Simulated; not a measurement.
The numbers below are computed, except where a source is named.
Os XVII, 60 electrons, occupied as [Kr] 4d10 4f12 5s2 (the NIST ground configuration).

Level of theory: Dirac Kohn-Sham, relativistic LDA (MacDonald-Vosko exchange, VWN5 correlation), spin-unpolarised, spherical densities, finite nucleus; open shells fill j = l - 1/2 first; Fermi nuclear charge, rms radius 5.4126 fm (a radial shooting solver on a logarithmic mesh with Libxc functionals).

Energy parts (hartree):
part                       energy
total                 -17144.0938
kinetic                19385.6193
electron-nucleus      -42135.6833
Hartree                 5889.0542
exchange-correlation    -283.0839

Orbitals (lengths in bohr, moments of r in powers of bohr; <r^-3> diverges for s and p1/2; r(max) is where P^2 peaks):
orbital  occ.  eigenvalue (hartree)      <r^2>   r(max)  <r^-3>  small-component weight
1s1/2       2             -2704.046  0.0004375  0.01109       -                8.19e-02
2s1/2       2             -482.1141   0.006635  0.06387       -                1.87e-02
2p1/2       2             -462.6764   0.004716  0.04727       -                1.88e-02
2p3/2       4             -407.1250   0.005908  0.05429   17760                1.69e-02
3s1/2       2             -122.2448    0.04316   0.1797       -                6.19e-03
3p1/2       2             -113.4534    0.03944   0.1678       -                6.15e-03
3p3/2       4             -101.3146    0.04592   0.1822    4069                5.59e-03
3d3/2       4             -86.45368    0.03537   0.1421   709.0                5.49e-03
3d5/2       6             -83.80703    0.03714   0.1461   597.6                5.34e-03
4s1/2       2             -35.75208     0.2087   0.4051       -                2.10e-03
4p1/2       2             -32.03283     0.2130   0.4036       -                2.02e-03
4p3/2       4             -29.10782     0.2452   0.4331   984.2                1.81e-03
4d3/2       4             -22.94726     0.2578   0.4263   154.0                1.63e-03
4d5/2       6             -22.39089     0.2688   0.4354   127.4                1.58e-03
5s1/2       2             -14.49074     0.8849   0.8581       -                6.74e-04
4f5/2       6             -14.48461     0.2989   0.3915   26.89                1.25e-03
4f7/2       6             -14.36542     0.3049   0.3956   25.74                1.23e-03

The highest occupied level is 4f7/2 at -390.90 eV. The density falls to 0.001 e/bohr^3 at r = 1.82 bohr. The electron density at the nucleus is 1.651e+06 e/bohr^3. For comparison, the ionisation energy in NIST's Atomic Spectra Database is 410 eV (theoretical). In exact Kohn-Sham theory the highest level is minus the ionisation energy, but local and semilocal functionals leave it too shallow, through self-interaction and a potential that decays too fast; potentials with the right tail come closer. Summed over all electrons, <r^2> = 10.62 bohr^2, which gives a Langevin (diamagnetic) susceptibility term of -8.41 x 10^-6 cm^3/mol.

Beside tabulated values, note that spin-unpolarised runs miss the spin-polarisation part of the exchange energy of open shells.

The run behind this took 0.14 s on one thread (processor not recorded).
